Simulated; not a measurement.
All-electron atom: the nobelium ion No4+ in [Hg] 5f13 6p5 (not the ground configuration).

Method: Dirac Kohn-Sham, PBE, spin-unpolarised, spherical densities, finite nucleus; open shells are shared between the two j in proportion to 2j + 1; Fermi nuclear charge, rms radius 5.9 fm (estimated from 0.836 A^(1/3) + 0.57 fm); computed with a radial shooting solver on a logarithmic mesh with Libxc functionals.

Energy parts (hartree):
part                       energy
total                 -36755.6156
kinetic                48005.6177
electron-nucleus      -97525.5064
Hartree                13346.0077
exchange-correlation    -581.7345

Orbitals (lengths in bohr, moments of r in powers of bohr; r(max) is where P^2 peaks):
orbital     occ.  eigenvalue (hartree)    r(max)
1s1/2          2             -5494.569  0.006636
2s1/2          2             -1070.227   0.04114
2p1/2          2             -1037.670   0.02831
2p3/2          4             -799.3111   0.03864
3s1/2          2             -279.8552    0.1170
3p1/2          2             -264.5136    0.1074
3p3/2          4             -208.1314    0.1276
3d3/2          4             -184.0218   0.09730
3d5/2          6             -173.3629    0.1025
4s1/2          2             -76.51653    0.2592
4p1/2          2             -69.29211    0.2540
4p3/2          4             -53.85101    0.2920
4d3/2          4             -42.47474    0.2784
4d5/2          6             -39.76626    0.2888
4f5/2          6             -24.77508    0.2400
4f7/2          8             -24.01380    0.2445
5s1/2          2             -18.96709    0.5250
5p1/2          2             -15.93581    0.5343
5p3/2          4             -11.86947    0.6093
5d3/2          4              -7.43645    0.6420
5d5/2          6              -6.83851    0.6652
5f5/2    5.57143              -1.93242    0.7730
5f7/2    7.42857              -1.84001    0.7893
6s1/2          2              -3.97534     1.093
6p1/2    1.66667              -3.03883     1.175
6p3/2    3.33333              -2.36118     1.380
6d3/2          0              -1.32499     1.753
6d5/2          0              -1.26926     1.833
7s1/2          0              -1.27996     2.495

The highest occupied level is 5f7/2 at -50.069 eV. Summed over all electrons, <r^2> = 43.21 bohr^2, which gives a Langevin (diamagnetic) susceptibility term of -34.2 x 10^-6 cm^3/mol. The electron density at the nucleus is 1.449e+07 e/bohr^3.

Time and hardware: the run behind this took 0.23 s of wall time on one thread (processor not recorded).
